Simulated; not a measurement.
Reactions of FGeH5Sn, SMILES `[F][SnH2][GeH3]`.

Isolated molecules relaxed with PBE0-D4/def2-TZVP; ΔE leaves out vibrations. CCSD(T)/CBS adds triple-zeta CCSD(T) − MP2 to the extrapolated MP2 energy (def2 sets, frozen cores). This one scheme is used for every species, atoms too. Functionals use def2-TZVPP. Open shells (•) are unrestricted, without spin–orbit coupling. def2 core potentials past Kr. For As, Br, Ge, Sn outer-core shells are correlated without core-valence functions, so the limit isn't a true one: a few kJ/mol of doubt a bond, and 10 to 20 or more in all where bonds break to atoms. Scalar relativity is left out up to krypton. Each species was taken in one conformer, which may not be the lowest.

```csv
reaction,PBE-D4 (eV)
`[F][SnH2][GeH3]` + `NC[SiH2]F` → `NC[SiH2][GeH3]` + `[F][SnH2][F]`,0.95
`[F][SnH2][GeH3]` + `O[AsH2]` → `O[AsH][GeH3]` + `[F][SnH3]`,0.13
`[F][SnH2][GeH3]` + `C[C@H](F)[Si@H](F)Cl` → `C[CH](F)[SnH2][F]` + `F[SiH](Cl)[GeH3]`,0.51
`[F][SnH2][GeH3]` → `[F][SnH3]` + `[GeH2]`,2.28
`[F][SnH2][GeH3]` + `FC(F)(F)Cl` → `[F][SnH2][C](F)(F)F` + `[Cl][GeH3]`,-0.40
`[F][SnH2][GeH3]` + `Cl[SiH](Cl)Cl` → `Cl[Si](Cl)(Cl)[GeH3]` + `[F][SnH3]`,0.25
`[F][SnH2][GeH3]` + HBr → `[F][SnH2][Br]` + GeH₄,-0.55
`[F][SnH2][GeH3]` + HCl → `[Cl][SnH2][GeH3]` + H–F,-0.37
`[F][SnH2][GeH3]` → H• + `[F][SnH][GeH3]`•,3.08
`[F][SnH2][GeH3]` + `CO[SiH](O)F` → `CO[SiH](F)[O][GeH3]` + `[F][SnH3]`,0.22
```

Q: Give the CCSD(T)/CBS values in the same order. (Best estimate.)

A: the program gave: 1.09, 0.19, 0.56, 2.28, -0.47, 0.34, -0.63, -0.44, 3.42, 0.12 eV.

Largest T1 diagnostic: 0.015, for `[F][SnH][GeH3]`•.

Wall times of runs on species here (2 to 13 atoms): PBE-D4/def2-TZVPP single point (25 runs), 0.2 to 4.8 s each on 2 to 4 threads, plus one NVIDIA H100 GPU for one of the runs; PBE0-D4/def2-TZVP vibrational analysis (22 runs), 1.2 s to 3.2 min each on 2 to 4 threads, plus one NVIDIA H100 GPU for 2 of the runs. They ran on various AMD EPYC, Arm Neoverse and Intel Xeon processors (where recorded). Some hosts and some GPUs were shared, so the times are rough. The program was a development build.
